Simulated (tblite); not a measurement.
Species: C4H7ClSi.
Atom-mapped SMILES: `[SiH3:1][C@@H:2]1[CH:3]=[C:4]([Cl:5])[CH2:6]1` (hydrogens: H7, H8, H9 on Si1; H10 on C2; H11 on C3; H12, H13 on C6)

Level: GFN2-xTB in tblite, geometry and Hessian alike; calculated harmonic values, unscaled, isolated species. This tight-binding method is rough: wavenumbers can miss measured ones by several per cent, in bad cases by 10 to 20. Modes of hydrogen on silicon can be 10 to 20 % off.

Harmonic wavenumbers (cm⁻¹): 85.4, 106.4, 193.3, 291.4, 310.8, 399.1, 459.4, 544.5, 553.4, 671.6, 773.3, 780.9, 782.2, 791.4, 901.8, 945.2, 997.4, 1001.7, 1040.4, 1135.7, 1150.7, 1176.7, 1215.6, 1233.0, 1451.9, 1654.7, 2263.2, 2275.3, 2283.7, 2948.2, 2993.4, 3006.5, 3143.5.

A = 7253, B = 1027, C = 1005 MHz; mass 118.001 u (most abundant isotopes); point group C1, symmetry number 1.

**Question.** Zero-point energy?

**Answer.** ½Σν̃ = 19781 cm⁻¹ = 236.63 kJ/mol.

**Question.** Give the ideal-gas entropy at 200 K and 1 bar in the rigid-rotor, harmonic-oscillator model (classical rotation).

**Answer.** Translation 160.05, rotation 112.81, vibration 42.61: S = 315.5 J/(mol K).

**Question.** And Cp and H(200 K) − H(0)?

**Answer.** Cp = 88.82 J/(mol K), of which vibrations give 55.56 (their classical limit is 33 R = 274.4); H(200 K) − H(0) = 11.69 kJ/mol without the zero-point energy, 5.03 from vibrations.

**Question.** What must be added to the electronic energy to get the Gibbs energy at 200 K and 1 bar?

**Answer.** ZPE + [H(200 K) − H(0)] − T·S = 236.63 + 11.69 − 63.10 = 185.22 kJ/mol.

**Question.** Blend soft modes into free rotors: weight 1/[1 + (100 cm⁻¹/ν̃)⁴] for the oscillator and the rest for a rotor with moment μB/(μ + B), μ = h/(8π²ν), B = 10⁻⁴⁴ kg m². What vibrational entropy results?

**Answer.** 41.46 J/(mol K) in place of 42.61, which changes −T·S at 200 K by +0.23 kJ/mol.

Hindered rotation and anharmonicity are outside this model. The structure is chiral; the term R ln 2 for an equal mix with its mirror image is left out.

Timing: the GFN2-xTB harmonic vibrations run behind this (13 atoms in its input) needed 0.61 s of wall time on one thread of Arm Neoverse N1. The host was shared, so the time is rough.
